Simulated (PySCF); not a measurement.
# Finite-field polarisability of Cl+ (chlorine, charge +1)

[Ne] 3s2 3p4, high-spin 3P determinant. Computed with PySCF 2.14 in dyall-av2z (13s9p2d, 50 functions), with the non-relativistic Hamiltonian (point nucleus). Frozen: [Ne]. Energy changes in a uniform field (μhartree):

```csv
axis,F (au),HF,MP2,CCSD,CCSD(T)
x,0.0049,-99.991,-98.540,-98.240,-98.366
x,0.0098,-399.988,-394.190,-392.991,-393.494
y,0.0048,-99.720,-100.139,-100.755,-100.955
y,0.0096,-398.947,-400.634,-403.098,-403.903
```

By symmetry the remaining axis equals x.

**Question.** Derive α along x at CCSD(T) from the two fields.

**Answer.** With ΔE = −αF²/2 − γF⁴/24, α = −(16 ΔE(F) − ΔE(2F))/(6F²) = 8.194 bohr³.

**Question.** And the mean polarisability at each level?

**Answer.** The components xx, yy, zz at CCSD(T) are 8.194, 8.763, 8.194, the third axis being equal by symmetry to one of the two computed. Means: HF 8.438, MP2 8.369, CCSD 8.371, CCSD(T) 8.383 bohr³.

A double-zeta set is small for polarisabilities.
